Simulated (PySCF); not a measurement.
Simulated absorption spectrum

Species: C3ClF3O.
SMILES with atom numbers: `[O:1]=[C:2]=[C:3]([Cl:4])[C:5]([F:6])([F:7])[F:8]`

Level of theory: TDDFT CAM-B3LYP/def2-SVPD, vertical, gas phase, core orbitals frozen in the response (PySCF 2.14.0, density-fitted response routines). Isolated species at its GFN2-xTB geometry, gas phase. Torsions of this conformer, `[O:1]=[C:2]=[C:3]([Cl:4])[C:5]([F:6])([F:7])[F:8]`: C2–C3–C5–F6 -120°.

Computed states:

| state | E (eV) | f |
| --- | --- | --- |
| S1 | 2.98 | 0.0000 |
| S2 | 6.02 | 0.0035 |
| S3 | 6.52 | 0.0004 |
| S4 | 6.84 | 0.0000 |
| S5 | 7.32 | 0.123 |
| S6 | 7.33 | 0.0001 |
| S7 | 8.58 | 0.021 |
| S8 | 8.62 | 0.0004 |

Broadening: Gaussians 0.5 eV wide at half height, area fixed by f = 4.319×10⁻⁹ ∫ε dν̃. The width is an assumption, not a result. The curve ends short of the highest state used, and states not computed would add to its high-energy end.

Question: What does the envelope look like, and where are its maxima?

Answer: 
(E (eV), ε (L mol⁻¹ cm⁻¹)): (2.23, 0), (2.49, 0), (2.74, 0), (2.99, 1), (3.24, 0), (3.49, 0), (3.74, 0), (3.99, 0), (4.25, 0), (4.50, 0), (4.75, 0), (5.00, 0), (5.25, 0), (5.50, 9), (5.75, 84), (6.01, 190), (6.26, 111), (6.51, 42), (6.76, 208), (7.01, 2217), (7.26, 6347), (7.51, 4548), (7.77, 740), (8.02, 66)

Maxima: 206 nm (6.02 eV), ε about 190, made up of S2 (99%); 169 nm (7.33 eV), ε about 6700, made up of S5 (100%) (ε in L mol⁻¹ cm⁻¹; maxima over ε = 5, shares over 10%).

Question: What would ε be at 7.33 eV, the highest of these maxima, with half the width (0.25 eV)?

Answer: About 13300 L mol⁻¹ cm⁻¹ against 6650, a factor of about 2.00; a lone state at its own centre would give exactly 2.

Question: Coming from long wavelengths, where does ε first pass 100 L mol⁻¹ cm⁻¹?

Answer: At about 214 nm (5.78 eV), 2.80 eV above S1.

Question: Does any computed singlet lie in the visible range?

Answer: S1 lies in the visible range (380 to 750 nm), at 415 nm, dark in the vertical dipole picture (f under 0.0005); light of that wavelength is violet, and its complementary colour is yellow-green; a Tamm–Dancoff triplet lies at 481 nm, without intensity as long as spin–orbit coupling is left out.

The TDDFT CAM-B3LYP/def2-SVPD run behind this (8 atoms in its input) took 27 s (wall time) on one thread (processor not recorded).
